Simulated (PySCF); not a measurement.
Positional isomers: azulene methoxy. Isolated molecules, 0 K electronic values unless said otherwise. One relaxed conformer stands for each flexible species; it need not be the lowest. Strings in code marks are SMILES.

The brightest of the four lowest singlets (TDA) from two functionals at the same geometries (PBE0-D4/def2-SVP), both in PySCF: PBE-D3(BJ)/def2-TZVP and PBE0-D4/def2-TZVP. Excitations are Tamm–Dancoff values on a coarser integration grid. The basis has no diffuse functions, so Rydberg states are missing or too high.

| species | PBE0-D4/def2-TZVP (eV) |
|---|---|
| `COc1cc2cccccc-2c1` (C–O–C–C torsion 0°) | 5.53 |
| `COc1ccc2cccc-2cc1` (C–O–C–C torsion 0°) | 5.46 |
| `COc1cccc2cccc-2c1` (C–O–C–C torsion 180°) | 5.34 |

Problem. What does PBE-D3(BJ)/def2-TZVP give for each?

Solution. 
- `COc1cc2cccccc-2c1` (C–O–C–C torsion 0°): 5.18
- `COc1ccc2cccc-2cc1` (C–O–C–C torsion 0°): 5.09
- `COc1cccc2cccc-2c1` (C–O–C–C torsion 180°): 4.74
Over these rows, drawn at random from the members with no instability flagged (it was tested for open shells, ions and some series alone), PBE minus PBE0-D4: mean -0.44 eV, from -0.60 eV to -0.35 eV.
